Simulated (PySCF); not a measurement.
Level of theory: TPSSh-D3(BJ)/def2-TZVP // r2SCAN-D4/def2-SVP (PySCF). Isolated molecules, 0 K electronic values unless said otherwise. One relaxed conformer stands for a flexible species; it need not be the lowest. 

Reference species: [W(Cl)3(NH2)3] (neutral, multiplicity 1).

| Quantity | Value |
|---|---|
| HOMO–LUMO gap | 3.61 eV |
| HOMO | -7.31 eV |
| mean distance from the central atom to its bonded neighbours | 2.167 Å |

Changed species: [W(Cl)4(NH2)2] (2 of 6 Cl replaced by NH2; the reference has 3 of 6 Cl replaced by NH2).

**Question.** Give the shifts of the HOMO–LUMO gap, HOMO and mean distance from the central atom to its bonded neighbours.

**Answer.** the HOMO–LUMO gap falls by 0.80 eV, to 2.81 eV; the HOMO falls by 0.25 eV, to -7.56 eV; the mean distance from the central atom to its bonded neighbours rises by 0.050 Å, to 2.217 Å.
